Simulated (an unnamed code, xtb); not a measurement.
# Relative energy of two conformers of CH4BFS

We compare X, `CSBF`, a singlet, with Y, `CSBF`, a singlet. Both are isolated molecules in the gas phase, relaxed with PBE0-D3(BJ)/def2-SVP.

X (Å):

```yaml
atoms:
  - { symbol: C, position_ang: [1.4461, -0.7005, -1.3551] }
  - { symbol: B, position_ang: [-0.5943, 0.1570, 0.4082] }
  - { symbol: F, position_ang: [0.4101, 0.7788, 1.0144] }
  - { symbol: S, position_ang: [-0.3424, -0.8304, -1.0541] }
  - { symbol: H, position_ang: [1.6101, -0.2625, -2.3484] }
  - { symbol: H, position_ang: [1.9175, -0.0694, -0.5915] }
  - { symbol: H, position_ang: [1.8869, -1.7056, -1.3266] }
  - { symbol: H, position_ang: [-1.7131, 0.2543, 0.8482] }
```

Y (Å):

```yaml
atoms:
  - { symbol: C, position_ang: [-1.3546, -0.0835, -3.2083] }
  - { symbol: B, position_ang: [0.3730, -1.1934, -1.3040] }
  - { symbol: F, position_ang: [0.8898, -1.4301, -0.1087] }
  - { symbol: S, position_ang: [-1.0208, -0.0821, -1.4233] }
  - { symbol: H, position_ang: [-1.2599, 0.9405, -3.5932] }
  - { symbol: H, position_ang: [-2.3784, -0.4397, -3.3831] }
  - { symbol: H, position_ang: [-0.6459, -0.7376, -3.7329] }
  - { symbol: H, position_ang: [0.8506, -1.7291, -2.2772] }
```

**Question.** Which of the two would you expect CCSD(T)/def2-TZVP electronic energies to favour?

**Answer.** Too close to call at this level: CCSD(T)/def2-TZVP gives E(Y) − E(X) = +2.48 kJ/mol.

How the difference moves with the method:

```json
{"level": "PBE0-D3(BJ)/def2-SVP", "geometry": "PBE0-D3(BJ)/def2-SVP", "E(Y) − E(X) (kJ/mol)": "+3.42", "departure from the last row (kJ/mol)": "+0.93", "job, with rough time for the two": "optimisation, 62 s"}
{"level": "HF/def2-TZVP", "geometry": "PBE0-D3(BJ)/def2-SVP", "E(Y) − E(X) (kJ/mol)": "+2.23", "departure from the last row (kJ/mol)": "−0.25", "job, with rough time for the two": "part of the CCSD(T) run"}
{"level": "MP2/def2-TZVP", "geometry": "PBE0-D3(BJ)/def2-SVP", "E(Y) − E(X) (kJ/mol)": "+2.41", "departure from the last row (kJ/mol)": "−0.08", "job, with rough time for the two": "part of the CCSD(T) run"}
{"level": "CCSD(T)/def2-TZVP", "geometry": "PBE0-D3(BJ)/def2-SVP", "E(Y) − E(X) (kJ/mol)": "+2.48", "departure from the last row (kJ/mol)": "", "job, with rough time for the two": "single point, 60 s"}
```

The largest departure from CCSD(T)/def2-TZVP is that of PBE0-D3(BJ)/def2-SVP, 0.93 kJ/mol. Levels run at GFN2-xTB geometries aren't shown.

With harmonic frequencies from PBE0-D3(BJ)/def2-SVP (ideal gas, rigid rotor, one conformer each, 298.15 K, 1 atm): the zero-point term adds −0.26 kJ/mol; ΔH is +2.38 and ΔG +2.46 kJ/mol.

The correlated steps freeze 8 core orbitals. Run with the unnamed code; the last row on 2 threads of Arm Neoverse V1 on a shared host.
